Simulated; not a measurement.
Kr4+, 32 electrons, occupied as [Ar] 3d10 4s2 4p2.

Method: Dirac Kohn-Sham, LDA (Slater exchange, Perdew-Zunger correlation), spin-unpolarised, spherical densities, finite nucleus; open shells are shared between the two j in proportion to 2j + 1; Fermi nuclear charge, rms radius 4.1884 fm; computed with a radial shooting solver on a logarithmic mesh with Libxc functionals.

Energy parts (Ry):
part                        energy
total                  -5564.71693
kinetic                 5713.00518
electron-nucleus      -13321.05448
Hartree                 2226.06648
exchange-correlation    -182.73412

Orbitals (lengths in bohr, moments of r in powers of bohr; <r^-3> diverges for s and p1/2):
orbital      occ.  eigenvalue (Ry)  <r^-3>     <r^2>
1s1/2           2        -1042.848       -  0.002324
2s1/2           2        -140.9938       -   0.03975
2p1/2           2        -127.9468       -   0.03043
2p3/2           4        -123.9965    1426   0.03186
3s1/2           2        -23.48990       -    0.3238
3p1/2           2        -18.87675       -    0.3328
3p3/2           4        -18.29230   213.0    0.3458
3d3/2           4        -10.21167   27.86    0.3717
3d5/2           6        -10.11491   26.90    0.3767
4s1/2           2         -5.37948       -     2.299
4p1/2    0.666667         -4.21979       -     2.830
4p3/2     1.33333         -4.14566   27.24     2.915

The highest occupied level is 4p3/2 at -56.405 eV. The electron density at the nucleus is 4.92e+04 e/bohr^3.

The calculation behind this took 0.09 s of wall time on one thread of Arm Neoverse V2. The host was shared, so the time is rough.
